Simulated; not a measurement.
Values are calculated unless marked as measured or tabulated.
Ionisation ladder of mercury, from Hg49+ to Hg54+. Each ion is in the ground configuration listed by NIST, and IE = E(next ion) - E(this ion). Code: a radial shooting solver on a logarithmic mesh with Libxc functionals. Model: Dirac Kohn-Sham, PBE, spin-unpolarised, spherical densities, finite nucleus; open shells fill j = l - 1/2 first; Fermi nuclear charge, rms radius 5.4648 fm.

species,configuration,"IE, Delta-SCF (eV)",-e(HOMO) (eV),HOMO,"IE, NIST (eV)",kind,error (eV)
Hg49+,[Ar] 3d10 4s2 4p1,2822.0,2789.1,4p1/2,2815,theory,+7.0
Hg50+,[Ar] 3d10 4s2,2997.7,2965.2,4s1/2,2981,theory,+16.7
Hg51+,[Ar] 3d10 4s1,3063.1,3030.3,4s1/2,3050,semi-emp.,+13.2
Hg52+,[Ar] 3d10,5056.8,4986.0,3d5/2,5055,theory,+1.8
Hg53+,[Ar] 3d9,5199.4,5127.9,3d5/2,5191,theory,+8.4
Hg54+,[Ar] 3d8,5343.5,5271.2,3d5/2,5335,theory,+8.5

Reference values: NIST Atomic Spectra Database (exp. = measured, semi-emp. = semi-empirical, theory = theoretical value adopted there). The ionisation energy per charge of the ion left behind rises most, in proportion, at Hg52+ ([Ar] 3d10), from 58.906 to 95.411 eV. Spin polarisation and multiplet splitting are left out, so open shells lie too high by an amount that depends on their filling.

Beside tabulated values, note that spin-unpolarised runs miss the spin-polarisation part of the exchange energy of open shells.

Timing: 7 timed runs behind this took 0.07 to 3.5 s of wall time each (median 0.07 s), on one thread (processor not recorded).
